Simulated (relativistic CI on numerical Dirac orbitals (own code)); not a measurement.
Method of calculation: Dirac-Coulomb-Breit CI, separate exchange-only KLI orbitals for each configuration, a model potential for QED, unscaled Slater integrals (own radial code, finite nucleus).

CI space (outside the closed core [Ne]): 3s²3p⁶3d⁷, 3s²3p⁵3d⁸, 3s²3p⁴3d⁹, 3s3p⁶3d⁸, 3p⁶3d⁹, 3s²3p⁶3d⁶4s, 3s3p⁵3d⁹, 3s²3p⁶3d⁶4p, 3s²3p⁶3d⁶4d, 3s²3p⁴3d⁸4s, 3s²3p⁵3d⁷4s, 3s²3p⁶3d⁶4f, 3s²3p⁶3d⁵4s², 3s²3p⁴3d⁸4p, 3s²3p⁶3d⁵4s4p, 3s²3p⁵3d⁷4p, 3s²3p⁴3d⁸4d, 3s²3p⁶3d⁵4s4d, 3s²3p⁶3d⁶5s, 3s²3p⁶3d⁵4p², 3s²3p⁵3d⁶4s², 3s²3p⁵3d⁷4d, 3s3p⁵3d⁸4s, 3s²3p⁶3d⁶5p, 3s²3p⁵3d⁷4f, 3s²3p⁶3d⁶5d, 3s3p⁶3d⁷4s, 3s²3p⁶3d⁶5f, 3s3p⁵3d⁸4d, 3s3p⁶3d⁷4p, 3s²3p⁵3d⁷5s, 3p⁶3d⁸4s, 3p⁶3d⁸4p, 3p⁶3d⁷4s². Levels of other configurations are missing.

At this charge energies of transitions that change n are usually good to better than 1 %, and those within a shell (Δn = 0) to a few per cent.

Outline of the computed level scheme of Lv XCII. Lowest level of each configuration: 3s²3p⁶3d⁷ ⁴F9/2 at 0.00 eV; 3s²3p⁵3d⁸ ⁴G°11/2 at 1202.41 eV.

Some strong electric-dipole decays among the lowest 45 levels: 3s²3p⁵3d⁸ ²F°7/2 → 3s²3p⁶3d⁷ ⁴F9/2 (1.7e+13 s⁻¹); 3s²3p⁵3d⁸ ²G°9/2 → 3s²3p⁶3d⁷ ²H11/2 (1.4e+13 s⁻¹); 3s²3p⁵3d⁸ ⁴S°3/2 → 3s²3p⁶3d⁷ ⁴P5/2 (1.3e+13 s⁻¹); 3s²3p⁵3d⁸ ²G°7/2 → 3s²3p⁶3d⁷ ⁴F9/2 (1.3e+13 s⁻¹); 3s²3p⁵3d⁸ ²P°3/2 → 3s²3p⁶3d⁷ ²D5/2 (1.3e+13 s⁻¹); 3s²3p⁵3d⁸ ²P°1/2 → 3s²3p⁶3d⁷ ²P3/2 (1.1e+13 s⁻¹); 3s²3p⁵3d⁸ ²G°7/2 → 3s²3p⁶3d⁷ ²H9/2 (9.2e+12 s⁻¹); 3s²3p⁵3d⁸ ²D°5/2 → 3s²3p⁶3d⁷ ²D5/2 (8.7e+12 s⁻¹).

LS names give the leading component of a level, which can be under half, so a name can repeat, a term be missing and a line seem to break the LS rules.

Run time: the calculation behind this needed 12 s of wall time on one thread (processor not recorded).
